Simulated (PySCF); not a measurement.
Checking a proposed structure

A compound C₅H₁₀O₃Si gives the data below (simulated from a calculation) and was assigned the structure `CO[C@@H]1[C@@H]([SiH3])[C@H]1OC=O`.

13C{1H} NMR (computed): δ 182.1 (C), 104.5 (CH), 55.1 (CH3, 2C), -8.4 (CH).

1H NMR (400 MHz, computed): δ 5.05 (t, 1H), 4.55 (m, 2H), 3.58 (s, 6H), 1.42 (t, 1H).

PySCF 2.14 calculation with GFN2-xTB geometry and σ from GIAO-PBE0/pcSseg-1; in vacuum, one averaged value for each set of equivalent atoms, single conformer, no relativistic terms.

Referencing at the same level of theory: TMS for 1H and 13C.

**Question.** Compare with the shifts computed for the proposed structure, pairing carbons in order of shift.

**Answer.** Mapped SMILES: `[CH3:1][O:2][C@@H:3]1[C@@H:4]([SiH3:5])[C@H:6]1[O:7][CH:8]=[O:9]`; H(Xn) means a hydrogen on atom n.

```json
{"atom": "C8", "computed for proposal": "166.9", "given list": "182.1", "difference": "-15.2"}
{"atom": "C3", "computed for proposal": "68.7", "given list": "104.5", "difference": "-35.8"}
{"atom": "C1", "computed for proposal": "61.2", "given list": "55.1", "difference": "+6.1"}
{"atom": "C6", "computed for proposal": "58.4", "given list": "55.1", "difference": "+3.3"}
{"atom": "C4", "computed for proposal": "9.9", "given list": "-8.4", "difference": "+18.3"}
```

The rms difference is 19.4 ppm and the largest -35.8 ppm at C3 (three-membered-ring carbon). The proposal also would give 5 carbon signals, not 4. The carbon types in order of shift don't match either: CH, CH, CH3, CH, CH for the proposal against C, CH, CH3, CH3, CH in the data. The proposal doesn't fit.

**Question.** Which isomer fits?

**Answer.** `InChI=1S/C5H10O3Si/c1-7-5(8-2)9-4-3-6/h4-5H,9H2,1-2H3`.

- Carbon types of the structure: 1 × C, 2 × CH, 2 × CH3, leaving 2 H on heteroatoms.
- δC 182.1: central carbon of a ketene.
- δC 104.5: sp3 carbon bearing two oxygens; 2 electronegative neighbours deshield it.
- δC 55.1: methyl carbon bonded to O; pulled downfield by the heteroatom.
- δH 5.05: hydrogen on an sp3 carbon bearing two oxygens; its carbon carries O, an electronegative neighbour.

Other isomers checked: COC(=O)O[C@H]1CC[SiH2]1 (rms 20.2 ppm).

This is the structure that produced the data.

Shifts are as computed. Against solution values, carbons near 30 ppm lie about +3 ppm off and those near 130 ppm about +5 ppm. Of 1309 compounds with measured shifts, 239 miss one by over three times the rms of a fit or turn the order of signals round; such compounds aren't used in these exercises. Multiplicities follow the n + 1 count of equivalent neighbours, as no J values were calculated; m marks all less simple cases, F and P coupling included.

Timing: 3 timed runs behind this (PBE0/pcSseg-1 NMR shielding; inputs of 19 atoms) took 51 to 85 s of wall time each, on one thread of Arm Neoverse N1 or Intel Xeon Platinum 8488C. The hosts were shared with other jobs, which can slow a run.
